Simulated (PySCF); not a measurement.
B(F)3(OMe2) (C₂H₆BF₃O), SMILES COC.FB(F)F (of its parts, which are bonded in the computed structure), neutral, multiplicity 1.

Geometry: PBE-D3(BJ)/def2-SVP. The isomer is the one that the SMILES or the coordinates give; other isomers of the formula were not compared.

Calculation: TDA-M06-2X/def2-SVPD run with PySCF.

Vertical excitations. The molecule is in vacuum. State labels are in the subgroup Cs.

Computed lowest excited states:
```
state  symmetry  energy (eV)  λ (nm)      f                                                                    main pairs
-----  --------  -----------  ------  -----  ----------------------------------------------------------------------------
S1           A'         8.96     138  0.029                                              HOMO→LUMO 65 %, HOMO→LUMO+3 13 %
S2           A'         9.46     131  0.040          HOMO→LUMO+2 34 %, HOMO→LUMO 30 %, HOMO→LUMO+3 15 %, HOMO→LUMO+4 11 %
S3           A"         9.91     125  0.000                                                              HOMO→LUMO+1 89 %
S4           A'        10.50     118  0.013                          HOMO→LUMO+3 40 %, HOMO−1→LUMO 25 %, HOMO→LUMO+2 18 %
S5           A'        10.57     117  0.030                          HOMO→LUMO+4 29 %, HOMO−1→LUMO 28 %, HOMO→LUMO+2 25 %
S6           A'        10.63     117  0.082                          HOMO→LUMO+4 35 %, HOMO−1→LUMO 25 %, HOMO→LUMO+3 23 %
S7           A"        10.67     116  0.007                                            HOMO−2→LUMO 52 %, HOMO−3→LUMO 22 %
S8           A"        11.01     113  0.003        HOMO→LUMO+5 18 %, HOMO−3→LUMO 17 %, HOMO−5→LUMO 13 %, HOMO→LUMO+12 9 %
S9           A'        11.03     112  0.106  HOMO−1→LUMO+2 41 %, HOMO−1→LUMO+3 16 %, HOMO−1→LUMO+4 10 %, HOMO−1→LUMO 10 %
S10          A"        11.12     112  0.000       HOMO−3→LUMO 25 %, HOMO−2→LUMO 18 %, HOMO−3→LUMO+2 13 %, HOMO→LUMO+5 8 %
T1           A'         8.58     144      0          HOMO→LUMO 21 %, HOMO→LUMO+3 21 %, HOMO→LUMO+4 21 %, HOMO→LUMO+2 20 %
T2           A'         9.19     135      0                                              HOMO→LUMO 71 %, HOMO→LUMO+2 14 %
T3           A"         9.74     127      0                                                              HOMO→LUMO+1 80 %
T4           A'        10.20     122      0  HOMO−1→LUMO 38 %, HOMO−1→LUMO+4 13 %, HOMO−1→LUMO+3 13 %, HOMO−1→LUMO+2 13 %
```
Triplets are in the Tamm–Dancoff approximation.
